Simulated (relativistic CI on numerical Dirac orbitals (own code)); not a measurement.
**Sensitivity of the levels of Am³⁴⁺ to α**

Computed by Dirac-Coulomb-Breit CI, separate exchange-only KLI orbitals for each configuration, derivatives by finite differences, unscaled Slater integrals, QED left out (own radial code, finite nucleus).

Configuration list (outside the closed core [Kr] 4d10): 4f14 5s, 4f14 5p, 4f14 5d, 4f13 5s2, 4f14 5f, 4f12 5s 5p2, 4f13 5s 5p, 4f13 5p2. Levels of other configurations are missing.

With x = (α/α₀)² − 1 an excitation energy changes as ω = ω₀ + qx; K = 2q/ω₀ is the relative enhancement. Terms are leading LS components, so labels can repeat.

Lowest level 4f14 5s 2S_1/2.

```tsv
Level	ω₀ (cm⁻¹)	q (cm⁻¹)	K
4f14 5p 2P°_1/2	610548	153000	0.501
4f14 5p 2P°_3/2	1345865	1.207e+06	1.79
4f13 5s2 2F°_7/2	1506279	-1.665e+06	-2.21
4f13 5s2 2F°_5/2	1618256	-1.562e+06	-1.93
4f13 5s 5p 4D_7/2	2046135	-1.526e+06	-1.49
4f13 5s 5p 2G_7/2	2091548	-1.507e+06	-1.44
4f13 5s 5p 2G_9/2	2092335	-1.513e+06	-1.45
4f13 5s 5p 2D_5/2	2096735	-1.511e+06	-1.44
4f13 5s 5p 4G_5/2	2160164	-1.423e+06	-1.32
4f13 5s 5p 2G_7/2	2206282	-1.41e+06	-1.28
4f13 5s 5p 2D_5/2	2207655	-1.402e+06	-1.27
4f13 5s 5p 4F_3/2	2211416	-1.36e+06	-1.23
4f14 5d 2D_3/2	2284641	1.211e+06	1.06
```

At this charge energies of transitions that change n are usually good to better than 1 %, and those within a shell (Δn = 0) to a few per cent.
